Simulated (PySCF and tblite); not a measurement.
Values are calculated unless marked as measured or tabulated.
## Conformers and averaged properties: C₆H₁₁Br, numbered as in [Br:1][CH:2]1[CH2:3][CH2:4][CH2:5][CH2:6][CH2:7]1

Level: B3LYP-D3(BJ)/def2-TZVP (IEF-PCM, chloroform)//PBE0-D3(BJ)/def2-SVP, thermal terms from GFN2-xTB, symmetry numbers and mirror pairs counted. Conformers within 3 kcal/mol (GFN2-xTB free energy) were kept, 8 at most. GIAO shieldings: WP04/pcSseg-1 (IEF-PCM, chloroform). Couplings: B3LYP/pcSseg-1 with pcJ-1 on H (gas phase; spin-dipole term only for pairs with B, N, F, Si or P). Couplings are for ¹H. Shifts are against TMS (¹H), TMS (¹³C) at the same level; of two unlike H on one atom, a is the less shielded. Codes: tblite and PySCF.

The 6-ring runs over atoms 2–3–4–5–6–7.

| conformer | shape | symmetry | E(GFN2) kcal/mol | E(DFT) kcal/mol | G(298.15 K) kcal/mol | weight % | dipole D |
| --- | --- | --- | --- | --- | --- | --- | --- |
| 1 | 6-ring chair (all substituents equatorial) | Cs | 0.00 | 0.00 | 0.00 | 71.9 | 3.20 |
| 2 | 6-ring chair (Br1 axial) | Cs | 0.34 | 0.36 | 0.56 | 28.1 | 2.94 |

Weights (%) against temperature:

| T (K) | 1 | 2 | S(mix) cal/mol/K |
| --- | --- | --- | --- |
| 220 | 75.5 | 24.5 | 1.11 |
| 260 | 73.4 | 26.6 | 1.15 |
| 298.15 | 71.9 | 28.1 | 1.18 |
| 340 | 70.6 | 29.4 | 1.20 |
| 380 | 69.7 | 30.3 | 1.22 |

Averaged shifts at 298.15 K. ¹H: 3.94 (H2, 1H), 1.86 (H3a/H7a, 2H), 1.63 (H4a/H6a, 2H), 1.61 (H3b/H7b, 2H), 1.31 (H5a, 1H), 1.27 (H4b/H6b, 2H), 1.23 (H5b, 1H) ppm. ¹³C: 69.9 (C2), 41.3 (C3/C7), 30.1 (C4/C6), 29.2 (C5) ppm.

Averaged couplings (Hz): ³J(H2,H3b) 10.7, ³J(H2,H3a) 4.8, ⁴J(H2,H4a) -0.5, ²J(H3b,H3a) -14.6, ³J(H3b,H4a) 4.5, ³J(H3b,H4b) 11.6, ⁴J(H3b,H7b) 0.8, ³J(H3a,H4a) 6.7, ³J(H3a,H4b) 4.2, ⁴J(H3a,H5a) 1.0, ⁴J(H3a,H7a) 1.6, ²J(H4a,H4b) -15.2, ³J(H4a,H5a) 6.4, ³J(H4a,H5b) 4.3, ⁴J(H4a,H6a) 1.6, ³J(H4b,H5a) 4.3, ³J(H4b,H5b) 11.3, ²J(H5a,H5b) -14.9.

Coordinates of conformer 1 (Å):

```xyz
18

Br   -1.302   -2.954    0.526
C    -0.537   -1.291   -0.177
C     0.876   -1.102    0.345
C     1.471    0.200   -0.191
C     0.584    1.397    0.136
C    -0.837    1.185   -0.374
C    -1.437   -0.115    0.161
H    -0.518   -1.449   -1.266
H     0.845   -1.073    1.448
H     1.501   -1.964    0.067
H     2.483    0.341    0.220
H     1.590    0.123   -1.287
H     1.011    2.319   -0.289
H     0.559    1.541    1.231
H    -1.483    2.032   -0.095
H    -0.828    1.154   -1.479
H    -2.445   -0.281   -0.247
H    -1.542   -0.055    1.258
```

Spin–orbit effects of the heavy atoms on shieldings are missing. At a carbon that bears Br the missing effect is some 10 ppm, beside I tens of ppm. Shifts are unscaled: against experiment ¹³C can be off by 15 ppm or more and ¹H by 0.8 ppm.

Search and properties took 4.3 min on 1 thread of Arm Neoverse V2 (shared host) (rough), launched as `OMP_NUM_THREADS=1 python ens_run.py task.json out`.
